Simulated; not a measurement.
A short molecular-dynamics run on Mo(CH)(OtBu)3 (C₁₃H₂₈MoO₃).

```yaml
crystal:
  periodic: [false, false, false]
  atoms:
    - {symbol: Mo, position_ang: [0.026620, 0.019037, -0.291963]}
    - {symbol: C, position_ang: [-0.070547, -0.003771, 1.451367]}
    - {symbol: H, position_ang: [-0.132229, -0.018068, 2.552815]}
    - {symbol: O, position_ang: [1.606511, 0.940485, -0.737853]}
    - {symbol: C, position_ang: [2.693824, 1.607210, -0.060186]}
    - {symbol: C, position_ang: [3.408475, 0.594124, 0.842179]}
    - {symbol: C, position_ang: [3.623851, 2.113702, -1.170688]}
    - {symbol: C, position_ang: [2.122119, 2.771071, 0.758554]}
    - {symbol: H, position_ang: [4.268355, 1.062470, 1.362940]}
    - {symbol: H, position_ang: [2.704348, 0.201655, 1.603272]}
    - {symbol: H, position_ang: [3.784552, -0.258635, 0.241528]}
    - {symbol: H, position_ang: [3.993184, 1.264964, -1.779848]}
    - {symbol: H, position_ang: [4.497268, 2.646409, -0.742754]}
    - {symbol: H, position_ang: [3.080517, 2.809679, -1.840200]}
    - {symbol: H, position_ang: [1.410985, 2.386705, 1.517431]}
    - {symbol: H, position_ang: [1.580165, 3.477215, 0.097416]}
    - {symbol: H, position_ang: [2.929096, 3.326737, 1.278237]}
    - {symbol: O, position_ang: [-1.510877, 0.911218, -0.910953]}
    - {symbol: C, position_ang: [-2.710676, 1.500842, -0.364823]}
    - {symbol: C, position_ang: [-2.319375, 2.605377, 0.623730]}
    - {symbol: C, position_ang: [-3.471442, 2.077143, -1.566494]}
    - {symbol: C, position_ang: [-3.522136, 0.398926, 0.328478]}
    - {symbol: H, position_ang: [-3.219646, 3.091740, 1.051271]}
    - {symbol: H, position_ang: [-1.719921, 2.178561, 1.452848]}
    - {symbol: H, position_ang: [-1.710088, 3.379997, 0.115482]}
    - {symbol: H, position_ang: [-2.854832, 2.840442, -2.081517]}
    - {symbol: H, position_ang: [-4.420718, 2.550632, -1.243424]}
    - {symbol: H, position_ang: [-3.707655, 1.274806, -2.293381]}
    - {symbol: H, position_ang: [-2.936481, -0.035382, 1.163881]}
    - {symbol: H, position_ang: [-3.761340, -0.411730, -0.389280]}
    - {symbol: H, position_ang: [-4.473504, 0.799231, 0.734211]}
    - {symbol: O, position_ang: [0.073035, -1.776790, -0.854700]}
    - {symbol: C, position_ang: [0.060148, -3.092290, -0.258443]}
    - {symbol: C, position_ang: [1.292359, -3.234989, 0.643282]}
    - {symbol: C, position_ang: [-1.235566, -3.258404, 0.544601]}
    - {symbol: C, position_ang: [0.114595, -4.078251, -1.432787]}
    - {symbol: H, position_ang: [1.335469, -4.243737, 1.101919]}
    - {symbol: H, position_ang: [2.219682, -3.076981, 0.056418]}
    - {symbol: H, position_ang: [1.258387, -2.478876, 1.453355]}
    - {symbol: H, position_ang: [-1.278354, -2.503534, 1.355313]}
    - {symbol: H, position_ang: [-1.295749, -4.268681, 0.997873]}
    - {symbol: H, position_ang: [-2.117359, -3.115662, -0.112228]}
    - {symbol: H, position_ang: [1.034372, -3.916128, -2.028977]}
    - {symbol: H, position_ang: [-0.759447, -3.932456, -2.098074]}
    - {symbol: H, position_ang: [0.110077, -5.126030, -1.069861]}
basis:
  gaussian: {orbitals: def2-SVP}
hamiltonian: {xc: {name: revPBE}, dispersion: d3bjatm}
md: {timestep: 2 fs, n_steps: 15, ensemble: nvt_langevin, temperature: 300, initial_velocities: maxwell_boltzmann, friction: 0.01, seed: 930}
scf: {omitted_lower_state_checks: [starts]}
```

```sh
$ dft run in.yaml --threads 2 --pin off --events-out ev --progress --plain --max-ram 32768MiB --backend cuda --devices 0, --max-vram 18GiB
```

```
step  time (fs)  potential energy (eV)  kinetic (eV)  T (K)
   0        0.0            -21922.1610        1.7062    293
   1        2.0            -21921.5068        1.1449    197
   2        4.0            -21921.3408        0.9322    160
   3        6.0            -21921.1980        0.8657    149
   4        8.0            -21920.8342        0.6342    109
   5       10.0            -21921.4762        1.1326    195
   6       12.0            -21921.3735        1.0851    187
   7       14.0            -21921.3229        1.1485    197
   8       16.0            -21921.3942        1.0961    188
   9       18.0            -21920.9301        0.7901    136
  10       20.0            -21921.1134        0.9184    158
  11       22.0            -21921.1170        0.9677    166
  12       24.0            -21920.9889        0.8638    149
  13       26.0            -21921.1392        0.9920    171
  14       28.0            -21920.8258        0.7944    137
  15       30.0            -21920.9385        0.8327    143
```

Velocities are drawn at the set temperature; a run this short doesn't reach equilibrium. Under Langevin dynamics the printed temperature counts 3N degrees of freedom, so it starts below the set value.

In the def2 sets Mo takes a core potential; there is no spin–orbit coupling. The restricted singlet is unstable towards broken spin symmetry in Hartree–Fock (as tested in another run); at RKS revPBE-D3(BJ)-ATM/def2-SVP this wasn't settled.

Frames (Å, forces in eV/Å):

```xyz
45
time=0.0 fs
Mo    0.027    0.019   -0.292   -0.005    0.001    0.104
C    -0.071   -0.004    1.451   -0.005   -0.003    0.052
H    -0.132   -0.018    2.553    0.000   -0.001    0.000
O     1.607    0.940   -0.738    0.033    0.016   -0.120
C     2.694    1.607   -0.060   -0.010   -0.004    0.026
C     3.408    0.594    0.842    0.075   -0.112    0.106
C     3.624    2.114   -1.171    0.095    0.051   -0.109
C     2.122    2.771    0.759   -0.065    0.126    0.099
H     4.268    1.062    1.363   -0.017   -0.002   -0.012
H     2.704    0.202    1.603    0.016    0.012   -0.029
H     3.785   -0.259    0.242   -0.012    0.010    0.009
H     3.993    1.265   -1.780   -0.002    0.004    0.007
H     4.497    2.646   -0.743   -0.015   -0.009    0.002
H     3.081    2.810   -1.840    0.001   -0.004    0.008
H     1.411    2.387    1.517    0.020    0.007   -0.029
H     1.580    3.477    0.097    0.002   -0.015    0.010
H     2.929    3.327    1.278   -0.010   -0.016   -0.012
O    -1.511    0.911   -0.911   -0.016    0.025   -0.124
C    -2.711    1.501   -0.365    0.002   -0.010    0.029
C    -2.319    2.605    0.624    0.047    0.120    0.114
C    -3.471    2.077   -1.566   -0.076    0.058   -0.121
C    -3.522    0.399    0.328   -0.086   -0.121    0.085
H    -3.220    3.092    1.051    0.012   -0.011   -0.011
H    -1.720    2.179    1.453   -0.017    0.009   -0.032
H    -1.710    3.380    0.115   -0.005   -0.017    0.008
H    -2.855    2.840   -2.082   -0.006   -0.007    0.007
H    -4.421    2.551   -1.243    0.015   -0.008    0.004
H    -3.708    1.275   -2.293    0.002    0.003    0.009
H    -2.936   -0.035    1.164   -0.008    0.015   -0.031
H    -3.761   -0.412   -0.389    0.011    0.010    0.014
H    -4.474    0.799    0.734    0.019    0.002   -0.008
O     0.073   -1.777   -0.855    0.006   -0.028   -0.122
C     0.060   -3.092   -0.258    0.000    0.008    0.026
C     1.292   -3.235    0.643    0.132   -0.013    0.107
C    -1.236   -3.258    0.545   -0.142   -0.014    0.095
C     0.115   -4.078   -1.433    0.005   -0.101   -0.118
H     1.335   -4.244    1.102   -0.007    0.014   -0.010
H     2.220   -3.077    0.056   -0.014    0.005    0.007
H     1.258   -2.479    1.453   -0.002   -0.017   -0.029
H    -1.278   -2.504    1.355    0.004   -0.017   -0.029
H    -1.296   -4.269    0.998    0.008    0.014   -0.010
H    -2.117   -3.116   -0.112    0.014    0.005    0.009
H     1.034   -3.916   -2.029   -0.003    0.000    0.006
H    -0.759   -3.932   -2.098    0.004    0.000    0.007
H     0.110   -5.126   -1.070    0.000    0.015    0.003
45
time=6.0 fs
Mo    0.027    0.023   -0.303    0.450   -0.148    2.172
C    -0.103    0.032    1.484    0.227   -0.055   -0.508
H    -0.128    0.065    2.627   -0.031   -0.057   -1.198
O     1.621    0.957   -0.708   -0.464   -0.333   -0.325
C     2.704    1.646   -0.036   -0.468   -1.123   -0.367
C     3.414    0.586    0.870   -0.202    0.660    0.238
C     3.595    2.132   -1.194    2.368   -0.350    1.032
C     2.127    2.776    0.785    1.225    0.319    0.435
H     4.244    1.031    1.460   -0.017    0.061   -0.137
H     2.683    0.168    1.604    0.112    0.093   -0.329
H     3.827   -0.228    0.258    0.015   -0.238   -0.168
H     4.124    1.240   -1.659   -0.827    0.696   -0.139
H     4.480    2.745   -0.819   -0.633   -0.394    0.140
H     3.113    2.819   -1.883   -0.662   -0.057   -0.643
H     1.380    2.449    1.523    0.135   -0.291    0.290
H     1.640    3.546    0.182   -0.024    0.363   -0.458
H     3.069    3.174    1.251   -0.806    0.449    0.340
O    -1.496    0.906   -0.910   -0.448    0.235   -0.396
C    -2.712    1.502   -0.374    0.362   -0.477    0.217
C    -2.324    2.569    0.633    0.526    0.739    0.544
C    -3.477    2.061   -1.595    1.046   -1.042    0.635
C    -3.517    0.413    0.337   -0.222    0.023    1.217
H    -3.219    3.040    1.063   -0.439   -0.004    0.150
H    -1.765    2.096    1.512   -0.165    0.634   -1.029
H    -1.796    3.437    0.132    0.159   -0.766    0.453
H    -2.795    2.793   -2.055   -0.344    0.412   -0.235
H    -4.411    2.453   -1.176   -0.428    0.358   -0.536
H    -3.595    1.198   -2.296   -0.382    0.450    0.087
H    -3.007   -0.002    1.245    0.365    0.147   -0.535
H    -3.702   -0.426   -0.345   -0.440   -0.193   -0.142
H    -4.436    0.849    0.816    0.024   -0.271   -0.758
O     0.086   -1.787   -0.847   -0.104    0.283   -0.226
C     0.059   -3.109   -0.252   -0.230   -0.088   -1.736
C     1.281   -3.240    0.608    0.549   -1.504    1.634
C    -1.239   -3.284    0.485   -0.570   -0.856    1.835
C     0.114   -4.102   -1.439    0.603    0.887    0.344
H     1.299   -4.202    1.194   -0.237   -0.068   -0.615
H     2.269   -3.238    0.088   -0.431    0.584    0.013
H     1.183   -2.566    1.468    0.450    0.919   -0.080
H    -1.274   -2.511    1.285   -0.351    0.116   -0.190
H    -1.252   -4.269    1.066    0.035    0.673   -0.667
H    -2.157   -3.263   -0.150    0.413    0.218    0.065
H     1.032   -3.861   -1.981    0.508   -0.187   -0.323
H    -0.698   -3.954   -2.164   -0.446   -0.202    0.130
H     0.191   -5.101   -1.004   -0.199   -0.611   -0.228
45
time=14.0 fs
Mo    0.027    0.029   -0.306    0.465   -0.328    2.272
C    -0.129    0.095    1.479    0.380   -0.330   -3.031
H    -0.128    0.187    2.544   -0.112    0.038    1.266
O     1.615    0.974   -0.688   -0.307   -0.167   -0.252
C     2.707    1.647   -0.024   -0.214   -0.166   -0.173
C     3.415    0.592    0.887    0.310    0.615   -0.640
C     3.612    2.158   -1.208   -1.410   -0.644   -0.274
C     2.141    2.807    0.847    1.648    0.034    0.417
H     4.210    1.067    1.493    0.155   -0.012   -0.094
H     2.689    0.173    1.585   -0.458   -0.199    0.279
H     3.847   -0.238    0.284   -0.061    0.168    0.051
H     4.082    1.283   -1.712    0.071    0.140    0.211
H     4.369    2.817   -0.794    0.633    0.571   -0.016
H     2.980    2.658   -2.026    0.596   -0.222    1.106
H     1.379    2.446    1.572    0.108   -0.001   -0.198
H     1.749    3.630    0.233   -0.306    0.071   -0.224
H     3.033    3.242    1.425   -0.954   -0.329   -0.367
O    -1.487    0.906   -0.931   -0.420    0.143   -0.339
C    -2.689    1.487   -0.391   -0.395   -0.143    0.656
C    -2.336    2.554    0.654   -1.367   -0.502   -0.422
C    -3.449    2.019   -1.601   -0.675    0.973    0.077
C    -3.523    0.418    0.382    0.146   -1.529   -2.013
H    -3.287    2.932    1.079    0.200    0.157    0.134
H    -1.727    2.105    1.416    0.484   -0.515    0.948
H    -1.768    3.350    0.242    0.763    1.367   -0.797
H    -2.899    2.824   -2.139    0.090   -0.083    0.219
H    -4.466    2.439   -1.334    0.657   -0.333   -0.044
H    -3.585    1.207   -2.313   -0.197   -0.502   -0.419
H    -2.877    0.055    1.209   -0.425   -0.051    0.097
H    -3.765   -0.497   -0.335    0.432    1.451    1.207
H    -4.494    0.850    0.693    0.157   -0.081    0.285
O     0.091   -1.793   -0.847   -0.224    0.594   -0.496
C     0.041   -3.114   -0.310    0.319    0.297    0.903
C     1.266   -3.283    0.618   -0.016    1.469    0.754
C    -1.261   -3.339    0.477   -0.007    1.955   -0.802
C     0.138   -4.108   -1.445    0.883   -0.843   -0.577
H     1.163   -4.261    1.124    0.506    0.046    0.167
H     2.216   -3.155    0.051   -0.160   -0.461   -0.028
H     1.312   -2.403    1.374   -0.376   -1.238   -0.641
H    -1.436   -2.457    1.135    0.092   -0.247    0.071
H    -1.119   -4.216    1.060   -0.312   -1.376    0.868
H    -2.121   -3.389   -0.222   -0.003   -0.262    0.132
H     1.128   -3.924   -1.976   -0.939   -0.152    0.032
H    -0.747   -4.022   -2.136    0.592   -0.178    0.233
H     0.228   -5.156   -0.999   -0.351    0.804   -0.540
45
time=22.0 fs
Mo    0.026    0.038   -0.292    0.412   -0.273   -1.431
C    -0.129    0.156    1.412   -0.091   -0.422    0.492
H    -0.191    0.248    2.480   -0.075    0.059    1.020
O     1.596    0.991   -0.678    0.431    0.412   -0.064
C     2.713    1.648   -0.025    0.386    0.845    0.849
C     3.403    0.629    0.886    0.450    0.043   -0.145
C     3.614    2.152   -1.194   -2.327    0.177   -0.436
C     2.196    2.838    0.910   -1.417   -0.289   -1.097
H     4.220    1.126    1.472   -0.285   -0.256   -0.187
H     2.624    0.250    1.573    0.161   -0.217    0.163
H     3.844   -0.206    0.289   -0.176    0.105    0.225
H     4.099    1.313   -1.677    0.564   -0.659   -0.248
H     4.326    2.922   -0.914    0.460    0.437    0.281
H     2.878    2.550   -1.977    0.840   -0.028    0.696
H     1.371    2.423    1.560    0.341    0.174   -0.446
H     1.732    3.619    0.231    0.219   -0.392    0.545
H     2.881    3.353    1.612    0.513   -0.332   -0.397
O    -1.491    0.916   -0.978    0.395   -0.359    0.305
C    -2.659    1.462   -0.393   -1.440    0.297    0.407
C    -2.339    2.542    0.671   -0.571    0.415   -0.845
C    -3.413    2.001   -1.603   -1.437    1.349   -0.612
C    -3.534    0.397    0.373    1.128   -1.904   -2.284
H    -3.297    2.887    1.150    0.576    0.024   -0.262
H    -1.721    2.061    1.409    0.518   -0.373    0.915
H    -1.744    3.391    0.269   -0.287   -0.018   -0.097
H    -2.901    2.845   -2.133    0.179   -0.338    0.337
H    -4.459    2.393   -1.418    0.636   -0.127    0.506
H    -3.615    1.237   -2.360    0.332   -0.623   -0.238
H    -2.918    0.006    1.198   -0.226    0.060    0.451
H    -3.760   -0.545   -0.297    0.379    1.475    0.777
H    -4.495    0.809    0.650   -0.573    0.369    0.542
O     0.100   -1.784   -0.862   -0.332    0.092    0.032
C     0.034   -3.111   -0.336    0.386   -0.483    1.569
C     1.252   -3.302    0.626   -0.111    0.600   -0.747
C    -1.278   -3.370    0.484    0.100    1.256   -0.936
C     0.174   -4.119   -1.469   -0.108   -0.764   -1.212
H     1.315   -4.301    1.084   -0.367   -0.019    0.435
H     2.109   -3.275   -0.046    0.838    0.283   -0.198
H     1.330   -2.436    1.322   -0.105   -0.449    0.139
H    -1.530   -2.451    1.084    0.205   -0.610   -0.086
H    -1.200   -4.268    1.088    0.254   -0.416    0.649
H    -2.108   -3.572   -0.205   -0.406    0.196   -0.286
H     1.122   -4.045   -2.111   -0.891    0.219    0.795
H    -0.716   -4.099   -2.149    0.324    0.290    0.053
H     0.139   -5.154   -1.053    0.202    0.173    0.074
45
time=30.0 fs
Mo    0.022    0.041   -0.290    0.815    0.420   -1.474
C    -0.143    0.195    1.415   -0.366   -0.563    1.278
H    -0.294    0.275    2.502    0.101    0.034    0.101
O     1.585    1.030   -0.678    0.407    0.205    0.181
C     2.747    1.695    0.003   -1.330   -0.062   -0.193
C     3.400    0.671    0.876    0.961   -0.824    0.664
C     3.581    2.154   -1.182    0.316    1.462    0.112
C     2.230    2.824    0.922   -2.355    0.234   -1.622
H     4.230    1.167    1.432   -0.089   -0.200    0.052
H     2.668    0.265    1.607    0.091    0.112   -0.015
H     3.848   -0.198    0.337   -0.217    0.260   -0.109
H     4.177    1.334   -1.579    0.067   -0.478   -0.537
H     4.293    3.000   -0.988   -0.125   -0.391    0.497
H     2.891    2.608   -1.917   -0.014   -0.371   -0.302
H     1.373    2.423    1.521    0.488   -0.041    0.066
H     1.727    3.649    0.315    0.643   -0.549    0.328
H     2.973    3.260    1.563    0.905    0.343    0.625
O    -1.494    0.903   -1.008    0.064   -0.112    0.826
C    -2.697    1.471   -0.389    0.530   -0.832    0.035
C    -2.333    2.509    0.677    0.168    1.574    0.591
C    -3.414    2.002   -1.649    1.098    0.318    0.926
C    -3.520    0.353    0.321   -0.231    1.075    0.715
H    -3.256    2.886    1.198    0.063   -0.167   -0.434
H    -1.751    2.064    1.562   -0.168    0.446   -1.341
H    -1.853    3.478    0.237   -0.242   -1.510    0.604
H    -2.782    2.826   -2.082   -0.488   -0.379    0.104
H    -4.360    2.371   -1.273   -1.018    0.377   -0.456
H    -3.461    1.153   -2.353   -0.403    0.155   -0.140
H    -3.116   -0.012    1.283    0.705    0.037   -0.163
H    -3.712   -0.497   -0.303   -0.171   -0.899   -0.854
H    -4.489    0.771    0.665   -0.198    0.097   -0.380
O     0.110   -1.771   -0.871   -0.453   -0.826    0.540
C     0.039   -3.131   -0.303   -0.026   -0.508   -1.003
C     1.258   -3.303    0.578    0.457   -0.972   -0.289
C    -1.287   -3.395    0.458    0.104   -0.094    1.215
C     0.174   -4.156   -1.511   -0.643    0.964    1.707
H     1.302   -4.241    1.155   -0.310   -0.625   -0.316
H     2.147   -3.305   -0.086    0.180    0.444    0.419
H     1.276   -2.597    1.384    0.275    1.444    0.562
H    -1.518   -2.525    1.147   -0.002   -0.357   -0.696
H    -1.203   -4.279    1.192    0.114    0.721   -1.006
H    -2.127   -3.623   -0.234    0.044    0.317    0.157
H     1.098   -4.039   -2.049    0.965    0.216   -0.443
H    -0.653   -4.053   -2.196   -0.781    0.188   -0.654
H     0.123   -5.150   -1.069    0.066   -0.681    0.122
```

It took 89 s on 2 threads of AMD EPYC 7R13 on a shared host and a share (18 GiB) of an NVIDIA H100 80GB HBM3.
